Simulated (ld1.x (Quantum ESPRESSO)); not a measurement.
**neptunium PAW: all-electron and pseudo phase curves**

- Element: neptunium
- Generator: ld1.x (Quantum ESPRESSO) 7.5
- Type: PAW
- Functional: PBEsol
- Relativity: scalar-relativistic
- Frozen core: [Xe] 4f14 5d10
- Valence charge: 15
- Reference configuration: 5f4 6s2 6p6 6d1 7s2 7p0
- Partial waves: 6s (bound): rcut 2.50, rcutus 2.70 bohr; 7s (bound): rcut 2.50, rcutus 2.70 bohr; 6p (bound): rcut 2.30, rcutus 2.45 bohr; 7p (bound, empty): rcut 2.30, rcutus 2.45 bohr; 6d (bound): rcut 2.50, rcutus 2.65 bohr; 6d channel at 0.95 Ry: rcut 2.50, rcutus 2.65 bohr; 5f (bound): rcut 1.65, rcutus 2.10 bohr; 5f channel at 0.1 Ry: rcut 1.65, rcutus 2.10 bohr
- Local potential: all-electron potential smoothed inside 2.00 bohr (lloc = -2)
- Core correction: a·sin(br)/r model core, default radius (ld1.x builds one for every PAW set, though the input has nlcc=.false.)
- Augmentation charge: BESSEL, radius 1.40 bohr

The phase is arctan(r·u′/u) with u = r·R(r), unwrapped; energies in Ry, scanned from -6 to 5 Ry. A pole is an energy at which the radial function vanishes at the test radius. The pseudo phase is shifted by a multiple of π to meet the all-electron one at the reference energy, and phase errors are pseudo minus all-electron; the curves can meet again beyond the range given. Levels narrower than the energy grid can be missing from the lists of poles.

```
channel  radius (bohr)  reference energy (Ry)  poles, all-electron  poles, pseudo  unbroken range about the reference energy with phases within 0.05 rad  phase error 1 Ry above the reference energy (rad)
      s           2.96                  -0.32          -3.62, 2.63    -3.62, 2.24                                                              below 2.5                                             -0.012
      p           2.96                  -0.08          -1.51, 4.52    -1.51, 4.72                                                        the whole range                                             +0.002
      d           2.96                  -0.17                 0.94           0.94                                                              below 3.3                                             +0.000
      f           2.96                  -0.32          -0.20, 4.09    -0.20, 4.14                                                        the whole range                                             -0.000
```

Phases in the p channel:

| E (Ry) | all-electron | pseudo |
| --- | --- | --- |
| -6.00 | 1.421 | 1.421 |
| -5.48 | 1.412 | 1.412 |
| -4.96 | 1.401 | 1.401 |
| -4.44 | 1.387 | 1.387 |
| -3.92 | 1.369 | 1.369 |
| -3.40 | 1.341 | 1.341 |
| -2.88 | 1.293 | 1.293 |
| -2.36 | 1.153 | 1.153 |
| -1.84 | -0.996 | -0.996 |
| -1.32 | -1.648 | -1.648 |
| -0.80 | -1.756 | -1.756 |
| -0.28 | -1.841 | -1.841 |
| 0.24 | -1.960 | -1.960 |
| 0.76 | -2.213 | -2.212 |
| 1.28 | -3.001 | -2.990 |
| 1.80 | -4.051 | -4.038 |
| 2.32 | -4.405 | -4.396 |
| 2.84 | -4.544 | -4.536 |
| 3.36 | -4.619 | -4.611 |
| 3.88 | -4.668 | -4.659 |
| 4.40 | -4.705 | -4.694 |
| 4.92 | -4.736 | -4.723 |

The calculation behind this took 6.1 s on one thread (processor not recorded).
